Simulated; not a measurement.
Reactions of CH₃BrClIn, SMILES `[CH3][In]([Cl])[Br]`.

Calculated with an electronic-structure code (gas phase, PBE0-D4/def2-TZVP geometries, no zero-point term in ΔE). CBS: MP2 limit from def2 TZ/QZ plus the TZ coupled-cluster correction, frozen cores. This one scheme is used for every species. Elements past krypton have def2 core potentials. For Br, I, In outer-core shells are correlated without core-valence functions, which leaves a few kJ/mol of doubt a bond. Scalar relativity is left out up to krypton. One conformer a species, not always the lowest.

(1) Order these by ΔE at CCSD(T)/CBS, lowest first. (Best estimate.)
A. `[CH3][In]([Cl])[Br]` + HCl → `[CH3][In]([Cl])[Cl]` + HBr
B. `[CH3][In]([Cl])[Br]` + H₂O → `[CH3][In]([OH])[Cl]` + HBr
C. `[CH3][In]([Cl])[Br]` + HI → `[CH3][In]([Cl])[I]` + HBr
D. `[CH3][In]([Cl])[Br]` + NH₃ → `[CH3][In]([NH2])[Cl]` + HBr

Largest T1 diagnostic: 0.014, for `[CH3][In]([OH])[Cl]`.

Results:

(1) C (-13.4 kJ/mol), A (+19.9 kJ/mol), B (+112.2 kJ/mol), D (+124.9 kJ/mol).

Wall times of runs on species here: PBE0-D4/def2-TZVP vibrational analysis (10 runs), 0.8 s to 3.6 min each. They ran on 2 to 4 threads of various AMD EPYC and Arm Neoverse processors (where recorded). Some shared hosts; development build.
